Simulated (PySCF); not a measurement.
# C2H4CuNS: core ionisation energies

Cu(CNMe)(SH), C2H4CuNS (singlet state).
Structure used (PBE0-D3(BJ)/def2-SVP), in Å, numbered top down from 1:
```xyz
9
C2H4CuNS angstrom
Cu     0.1603    0.0518   -2.1360
C      0.1531    0.0445   -0.2983
N      0.1401    0.0446    0.8679
C      0.1265    0.0459    2.2736
H      1.0419    0.5203    2.6552
H      0.0736   -0.9862    2.6496
H     -0.7465    0.6053    2.6401
S      0.2060    0.0820   -4.2878
H     -1.0224   -0.4776   -4.3900
```

The calculation used PySCF 2.14.0, delta-SCF UKS SCAN, pcX-2 on the ionised atom (unc-x2c-TZVPall on a metal), pcseg-1 elsewhere, spin-free X2C. Each binding energy is the total energy of the core-ionised species, with the hole localised on one atom, minus that of the ground state; both are solved self-consistently, so orbital relaxation is included.

Q: List the computed XPS lines with their assignment.

A: 
| atom(s) | environment | level | binding energy (eV) | 2p1/2 (eV) | count |
| --- | --- | --- | --- | --- | --- |
| C4 | carbon bonded to N and 3 H | C 1s | 293.79 | – | 1 |
| N3 | nitrogen bonded to 2 C | N 1s | 406.60 | – | 1 |
| Cu1 | copper bonded to C and S | Cu 2p3/2 | 938.22 | 958.88 | 1 |
| S8 | sulfur bonded to Cu and H | S 1s | 2475.15 | – | 1 |

Q: What is the longest wavelength that can ionise C 1s of C4 vertically?

A: λ = hc/E = 12398.42 eV Å / 293.79 eV = 42.202 Å.

Q: Express the binding energy of C 1s of C4 in atomic units and per mole.

A: 293.79 eV = 10.7966 Eh = 28346 kJ/mol.

The list is incomplete; no value stands for C 1s of C2 (hole states with ⟨S²⟩ of 1 or more are left out). Spin contamination (⟨S²⟩ against 0.75 for a pure doublet) is marked for N 1s of N3 (0.97), which makes this value less certain. 2p3/2 and 2p1/2 are the ΔSCF energy of one spin-free 2p hole plus the eigenvalues of a spin–orbit and ligand-field matrix of the shell. 2p1/2 minus 2p3/2 (ligand field included): Cu 20.65 eV. Satellites of the metal's 2p lines aren't described. Isolated species at its PBE0-D3(BJ)/def2-SVP geometry, gas phase. Metal 2p energies of this one-determinant scheme are less reliable than its 1s energies.

Timing: the PySCF run behind this (9 atoms in its input) needed 39 s (wall time) on one thread of Arm Neoverse V1, with a peak memory of 0.58 GiB. The host was shared with other jobs, which can slow a run.
